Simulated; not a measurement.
A set of 12 reactions (ligand exchange), with CCSD(T)/CBS values in kJ/mol:

```
                                                                        reaction      ΔE
                           `C[SiH2]OB[SiH3]` + `CSS` → `C[SiH2]SSC` + `OB[SiH3]`    22.5
                          `O[SiH]([SiH3])P` + H₂Se → `O[SiH]([SiH3])[SeH]` + PH₃   -49.5
                      `C[SiH2][SiH](Cl)Cl` + `CBS` → `CBS[SiH2]C` + `Cl[SiH2]Cl`   -55.2
         `C[SiH2]OB[SiH3]` + `NB(O)O[SiH3]` → `NB(O[SiH3])O[SiH3]` + `BO[SiH2]C`  -112.4
                               `CN[SiH](O)O` + `CNC` → `CN(C)[SiH](O)O` + CH₃NH₂     1.2
            `[OH][GeH]([PH2])[Br]` + `O[SiH2]O` → `O[SiH2]OP` + `[OH][GeH2][Br]`    47.7
   `O[SiH2]/C=C\[SiH2]O` + `N[Si](O)(O)O` → `O[SiH2]N[Si](O)(O)O` + `C=C[SiH2]O`   -73.7
                           `B[SiH2]CS[SiH3]` + `CCS` → `CCS[SiH3]` + `B[SiH2]CS`    -0.3
                                         `OB(O)O` + `C=CCO` → `C=CCOB(O)O` + H₂O    -0.5
       `C[SiH2][SiH](Cl)Cl` + `N[SiH](O)O` → `O[SiH](O)N[SiH](Cl)Cl` + `C[SiH3]`   -75.7
                     `B[SiH2]CS[SiH3]` + `OC(S)S` → `OC(S)S[SiH3]` + `B[SiH2]CS`    -4.6
`[AlH2][CH]1N[SiH2]1` + `C[Si](O)(F)Cl` → `C[Si](F)(Cl)[O][AlH2]` + `C1N[SiH2]1`  -153.9
```

Gas-phase electronic energies from the program, PBE0-D4/def2-TZVP geometries. CBS: MP2 limit from def2 TZ/QZ plus the TZ coupled-cluster correction, frozen cores. This one scheme is used for every species. Functionals use def2-TZVPP. B3LYP here is the variant with VWN-RPA as its local correlation; programs differ in this. For Br, Ge, Se outer-core shells are correlated without core-valence functions, which leaves a few kJ/mol of doubt a bond. Scalar relativity is left out up to krypton. Each species was taken in one conformer, which may not be the lowest.

(1) Give the mean, mean absolute and largest difference (level minus CCSD(T)/CBS, kJ/mol) for: PBE-D4, B3LYP-D4, ωB97M-V, B2PLYP, PBE, r2SCAN, HF/def2-TZVPP, MP2/def2-TZVPP, SCS-MP2/def2-TZVPP, CCSD/def2-TZVPP, CCSD(T)/def2-TZVPP, MP2/def2-QZVPP, SCS-MP2/def2-QZVPP, CCSD/CBS(def2). (Estimate.)

The largest T1 diagnostic in the set is 0.014, for `OB[SiH3]` (customary mark 0.02).

CCSD(T)/CBS is a level of theory with its own doubt, and the functionals carry their triple-zeta basis error, so these figures describe this set and don't rank the functionals.

## Answers

(1) The program gave:
| level | mean | mean absolute | largest |
| --- | --- | --- | --- |
| PBE-D4 | 8.0 | 10.4 | 22.3 |
| B3LYP-D4 | 1.2 | 3.0 | 7.4 |
| ωB97M-V | -0.6 | 1.5 | -5.0 |
| B2PLYP | 0.0 | 2.6 | 6.3 |
| PBE | 8.7 | 10.5 | 25.5 |
| r2SCAN | 2.6 | 3.1 | 7.3 |
| HF/def2-TZVPP | -6.2 | 13.3 | -25.6 |
| MP2/def2-TZVPP | -2.4 | 3.3 | -8.2 |
| SCS-MP2/def2-TZVPP | -3.1 | 4.5 | -9.2 |
| CCSD/def2-TZVPP | -0.5 | 2.7 | 7.1 |
| CCSD(T)/def2-TZVPP | 0.3 | 1.4 | -2.4 |
| MP2/def2-QZVPP | -2.8 | 3.3 | -8.6 |
| SCS-MP2/def2-QZVPP | -3.5 | 4.6 | -10.9 |
| CCSD/CBS(def2) | -0.8 | 2.0 | -5.0 |

Wall-clock times of runs on species here (3 to 15 atoms): PBE-D4/def2-TZVPP single point (44 runs), 0.25 to 17 s each on 2 to 4 threads, plus one NVIDIA H100 GPU for 7 of the runs; B3LYP-D4/def2-TZVPP single point (44 runs), 0.25 to 33 s each on 2 to 4 threads, plus one NVIDIA H100 GPU for 7 of the runs; wB97M-V/def2-TZVPP single point (44 runs), 0.55 to 26 s each on 2 to 4 threads, plus one NVIDIA H100 GPU for 7 of the runs; CCSD(T)/def2-QZVPP single point (6 runs), 1.4 to 26 s each on 2 threads, plus one NVIDIA H100 GPU for 3 of the runs; PBE0-D4/def2-TZVP relaxation (44 runs), 0.8 s to 4.5 min each on 2 to 4 threads, plus one NVIDIA H100 GPU for 7 of the runs; PBE0-D4/def2-TZVP vibrational analysis (32 runs), 0.8 s to 6.6 min each on 2 to 4 threads, plus one NVIDIA H100 GPU for one of the runs. They ran on various AMD EPYC, Arm Neoverse and Intel Xeon processors (where recorded). Some hosts and some GPUs were shared with other jobs. The program was a development build.
